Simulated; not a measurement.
Polarisability of the gallium ion Ga+, [Ar] 3d10 4s2, at imaginary frequency. Method: scalar-relativistic Kohn-Sham, exchange-only LDA, spin-polarised, spherical densities, finite nucleus; Fermi nuclear charge, rms radius 3.9973 fm; computed with a radial shooting solver on a logarithmic mesh with Libxc functionals. Response by self-consistent Sternheimer equations with the Hartree and adiabatic exchange-only LDA kernel, the relativistic mass of each level held fixed and spin-orbit coupling left out.

w (hartree)  alpha1(iw) (bohr^3)  alpha2(iw) (bohr^5)
0.00266                    17.23                80.08
0.0143                     17.20                80.02
0.0360                     17.05                79.72
0.0697                     16.58                78.73
0.118                      15.49                76.31
0.186                      13.53                71.39
0.280                      10.78                62.86
0.413                      7.781                50.51
0.605                      5.181                36.07
0.892                      3.268                22.59
1.35                       1.983                12.41
2.12                       1.144                5.978
3.59                      0.5927                2.462
6.94                      0.2410               0.7878
17.5                     0.05614               0.1458

Static values: alpha1 = 17.23 bohr^3 (2.554 angstrom^3; uncoupled 31.10), alpha2 = 80.08 bohr^5, alpha3 = 698.2 bohr^7. C6 = 87.31, C8 = 2381, triple-dipole C9 = 1063 atomic units. One-pole (London) frequency 4 C6 / (3 alpha1^2) = 0.392 hartree, against 0.568 for minus the highest occupied eigenvalue.

The run behind this took 0.56 s (wall time) on one thread (processor not recorded).
